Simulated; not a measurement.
Isolated molecules relaxed with PBE0-D4/def2-TZVP; ΔE leaves out vibrations. CCSD(T)/CBS is the MP2 limit (def2-TZVPP, def2-QZVPP) plus CCSD(T) − MP2 in def2-TZVPP, frozen cores. This one scheme is used for every species. Functionals use def2-TZVPP. One conformer a species, not always the lowest.

Reaction (substitution at a C–C bond): `CB1C=C1CF` + `[OH][AlH][OH]` → `[OH][AlH][O]CF` + `CB1C=C1`

CCSD(T)/CBS gives +6.8 kcal/mol.

Task: Another level gave +5.3 kcal/mol. Which?
A. ωB97X-V/def2-TZVPP
B. MP2/def2-TZVPP
C. HF/def2-TZVPP
D. SCS-MP2/def2-TZVPP

Result: A. ωB97X-V 5.3, MP2/def2-TZVPP 7.4, HF/def2-TZVPP 3.4, SCS-MP2/def2-TZVPP 6.3 kcal/mol.

Largest T1 diagnostic among the species: 0.013.

In def2-TZVPP, CCSD(T) changes the Hartree–Fock value by +2.5 kcal/mol (the triples alone add +0.1 kcal/mol) and MP2 changes it by +4.0 kcal/mol.

CCSD(T)/CBS has its own doubt, a few kJ/mol and more with outer-core shells, so smaller differences from it don't rank the levels.

Wall times of runs on species here: PBE0-D4/def2-TZVP vibrational analysis (3 runs), 11 s to 2.4 min each. They ran on 2 to 4 threads of various Arm Neoverse and Intel Xeon processors. Shared hosts; development build.
